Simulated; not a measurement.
Program: an electronic-structure code.

Input:

```yaml
crystal:
  periodic: [false, false, false]
  atoms:
    - { symbol: "N", position_ang: [-0.527695, 0.228865, -0.259221] }
    - { symbol: Ge, position_ang: [-0.486765, -1.658595, -0.04567] }
    - { symbol: Ga, position_ang: [0.103595, 1.881995, 1.462624] }
    - { symbol: O, position_ang: [1.399548, 2.04865, 0.082349] }
    - { symbol: H, position_ang: [-1.363805, 0.536728, -0.777456] }
    - { symbol: H, position_ang: [0.303636, 0.605917, -0.753993] }
    - { symbol: H, position_ang: [-0.364784, -2.405054, -1.408406] }
    - { symbol: H, position_ang: [-1.813003, -2.047581, 0.656146] }
    - { symbol: H, position_ang: [0.740375, -1.9701, 0.845624] }
    - { symbol: H, position_ang: [2.091999, 2.727976, 0.200802] }
basis:
  gaussian: { orbitals: def2-SVP }
hamiltonian:
  xc: blyp
neb:
  order_check: false
  images: 7
  f_tol: 0.03
  max_iterations: 8
  initial_path: idpp
  optimiser: lbfgs
  climbing: immediate
  final_atoms:
    - { symbol: "N", position_ang: [-1.08129003, 0.13126898, -0.70327846] }
    - { symbol: Ge, position_ang: [-0.43599091, -1.53023754, -0.14245724] }
    - { symbol: Ga, position_ang: [2.04288549, 2.74508879, 1.76259075] }
    - { symbol: O, position_ang: [1.2342803, 1.83144112, 0.3648883] }
    - { symbol: H, position_ang: [-2.05729225, 0.27769838, -0.41071346] }
    - { symbol: H, position_ang: [-0.51412304, 0.88503986, -0.28003112] }
    - { symbol: H, position_ang: [0.98018472, -1.70349855, -0.76258051] }
    - { symbol: H, position_ang: [-1.39469107, -2.61430966, -0.71497279] }
    - { symbol: H, position_ang: [-0.31506478, -1.74821017, 1.40776885] }
    - { symbol: H, position_ang: [1.62420257, 1.6745198, -0.51841532] }
  spring: -5.0
```

Run as:

```bash
$ dft run input.yaml --threads 2 --pin off --max-ram 3072MiB --backend cpu --events-out ev --progress --plain --runs-dir out
```

Q: Does this input run?

A: The input was rejected before any iteration.

```
Error: invalid value for `neb.spring`: must be finite and > 0; got -5 eV/Å²
```

Time and hardware: the BLYP/def2-SVP path search behind this (10 atoms in its input) lasted 0.03 s of wall time on 2 threads of Arm Neoverse V1. The host was shared with other jobs. The program was a development build.
